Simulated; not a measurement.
Calculated with an electronic-structure code (gas phase, PBE0-D4/def2-TZVP geometries, no zero-point term in ΔE). CBS: MP2 limit from def2 TZ/QZ plus the TZ coupled-cluster correction, frozen cores. DFT in def2-TZVPP. B3LYP here is the variant with VWN-RPA as its local correlation; programs differ in this. Elements past krypton have def2 core potentials. For I outer-core shells are correlated without core-valence functions, which leaves a few kJ/mol of doubt a bond. Each species was taken in one conformer, which may not be the lowest.

Consider the redistribution: `Cl[SiH2]I` + `CO[SiH2][SiH](O)F` → `O[SiH](F)[SiH2]I` + `CO[SiH2]Cl`.

| level | ΔE (kJ/mol) | difference from CCSD(T)/CBS |
| --- | --- | --- |
| B3LYP-D4 | -33.6 | 0.9 |
| B2PLYP | -31.2 | 3.3 |
| PBE | -32.4 | 2.1 |
| r2SCAN | -35.8 | -1.3 |
| PBE0 | -32.5 | 2.0 |
| B3LYP | -29.0 | 5.5 |
| MP2/def2-TZVPP | -34.2 | 0.3 |
| CCSD/def2-TZVPP | -32.3 | 2.2 |
| CCSD(T)/def2-TZVPP | -33.9 | 0.6 |
| MP2/CBS(def2) | -34.9 | -0.4 |
| CCSD(T)/CBS | -34.5 | 0 |

Largest T1 diagnostic among the species: 0.012.

The D4 term adds −4.5 kJ/mol with B3LYP and −2.5 kJ/mol with PBE0; it sums over pairs of atoms, weighted by their polarisabilities, and B3LYP, whose exchange is more repulsive, gets the larger term. In def2-TZVPP, CCSD(T) changes the Hartree–Fock value by −5.7 kJ/mol (the triples alone add −1.5 kJ/mol) and MP2 changes it by −6.1 kJ/mol.

CCSD(T)/CBS has its own doubt, a few kJ/mol and more with outer-core shells, so smaller differences from it don't rank the levels.

Wall times of runs on species here (5 to 13 atoms): PBE0-D4/def2-TZVPP single point (4 runs), 1.4 to 5.5 s each on 2 to 4 threads, plus one NVIDIA H100 GPU for one of the runs; PBE0-D4/def2-TZVP vibrational analysis (3 runs), 22 s to 6.1 min each on 2 to 4 threads. They ran on AMD EPYC 7R13 or Arm Neoverse V1 (where recorded). Some hosts and some GPUs were shared with other jobs. The program was a development build.
